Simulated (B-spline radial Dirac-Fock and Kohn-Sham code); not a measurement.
## Magnetic form factor of the 5f shell of Es³⁺

System: the Es³⁺ ion, configuration [Rn] 5f10.

The computed values come from a radial finite-basis atomic code: configuration-average Dirac-Fock orbitals. ⟨j_K⟩ is the integral of the 5f radial density with the spherical Bessel function j_K(4πsr), s = sin θ/λ.

Hund's rules give S = 2, L = 6, J = 8 for 5f10, so g = 1.250, and the dipole approximation is F = ⟨j0⟩ + C₂⟨j2⟩ with C₂ = (2 − g)/g = 0.600.

```tsv
s (Å⁻¹)	⟨j0⟩	⟨j2⟩	⟨j4⟩	⟨j6⟩	F (dipole)
0	1.0000	0.0000	0.0000	0.0000	1.0000
0.05	0.9746	0.0101	0.0000	0.0000	0.9806
0.1	0.9027	0.0379	0.0007	0.0000	0.9254
0.15	0.7960	0.0770	0.0033	0.0001	0.8422
0.2	0.6698	0.1193	0.0088	0.0005	0.7414
0.25	0.5386	0.1578	0.0178	0.0015	0.6333
0.3	0.4139	0.1878	0.0297	0.0035	0.5266
0.35	0.3032	0.2070	0.0436	0.0067	0.4273
0.4	0.2100	0.2153	0.0580	0.0111	0.3391
0.45	0.1353	0.2139	0.0719	0.0165	0.2636
0.5	0.0781	0.2047	0.0842	0.0227	0.2009
0.6	0.0081	0.1710	0.1017	0.0362	0.1107
0.7	-0.0193	0.1287	0.1087	0.0488	0.0580
0.8	-0.0219	0.0879	0.1062	0.0587	0.0309
0.9	-0.0128	0.0539	0.0968	0.0650	0.0196
1	-0.0002	0.0284	0.0832	0.0676	0.0169
1.1	0.0114	0.0113	0.0679	0.0668	0.0182
1.2	0.0200	0.0012	0.0527	0.0632	0.0207
1.4	0.0270	-0.0045	0.0271	0.0510	0.0243
1.6	0.0244	-0.0006	0.0103	0.0365	0.0240
```

Radial moments of the shell: ⟨r²⟩ = 1.402, ⟨r⁴⟩ = 3.876, ⟨r⁶⟩ = 19.68 in powers of bohr.
